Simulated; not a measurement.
Start from `BB1CC1` and change one atom or group to get `[AlH2][B]1CC1`.

PBE0-D4/def2-TZVP geometries, multiplicity 1.

```json
{"property": "zero-point energy (PBE0-D4/def2-TZVP) / kJ/mol", "`BB1CC1`": "198.7"}
{"property": "ideal-gas entropy at 298 K and 1 bar (rigid rotor, harmonic PBE0-D4/def2-TZVP) / J/(mol·K)", "`BB1CC1`": "289"}
{"property": "size of the dipole moment (PBE/def2-TZVPP) / D", "`BB1CC1`": "1.32"}
{"property": "LUMO energy (PBE/def2-TZVPP) / eV", "`BB1CC1`": "-2.40"}
{"property": "HOMO energy (PBE0/def2-TZVPP) / eV", "`BB1CC1`": "-7.36"}
{"property": "HOMO–LUMO gap (B3LYP/def2-TZVPP) / eV", "`BB1CC1`": "5.46"}
```

(1) Give the same properties after the change, and the shifts. (Estimate.)

Answers

(1) The program gave:
| property | `[AlH2][B]1CC1` | shift |
| --- | --- | --- |
| zero-point energy (PBE0-D4/def2-TZVP) / kJ/mol | 180.1 | -18.6 |
| ideal-gas entropy at 298 K and 1 bar (rigid rotor, harmonic PBE0-D4/def2-TZVP) / J/(mol·K) | 312 | 23 |
| size of the dipole moment (PBE/def2-TZVPP) / D | 1.09 | -0.23 |
| LUMO energy (PBE/def2-TZVPP) / eV | -2.71 | -0.31 |
| HOMO energy (PBE0/def2-TZVPP) / eV | -7.25 | 0.11 |
| HOMO–LUMO gap (B3LYP/def2-TZVPP) / eV | 5.15 | -0.31 |

With PBE0 the HOMO rises by 0.11 eV and the LUMO falls by 0.23 eV, so the gap narrows by about 0.34 eV. PBE moves the HOMO by 0.18 eV and ωB97M-V by 0.09 eV. Dipoles are sizes alone; their direction can turn.

B3LYP here is the variant with VWN-RPA as its local correlation; programs differ in this.

Positive LUMOs are unbound, so they and the gaps depend on the basis.

Wall-clock times of runs on species here (10 atoms): PBE0-D4/def2-TZVPP single point (2 runs), 2.3 to 3.6 s each; B97M-V/def2-TZVPP single point (2 runs), 6 to 12 s each; wB97M-V/def2-TZVPP single point (2 runs), 8 to 15 s each; PBE0-D4/def2-TZVP relaxation (2 runs), 15 to 23 s each; PBE0-D4/def2-TZVP vibrational analysis (2 runs), 1.7 to 2.5 min each. They ran on 2 threads of AMD EPYC 7B13 or Arm Neoverse V1. The hosts were shared, so the times are rough. The program was a development build.
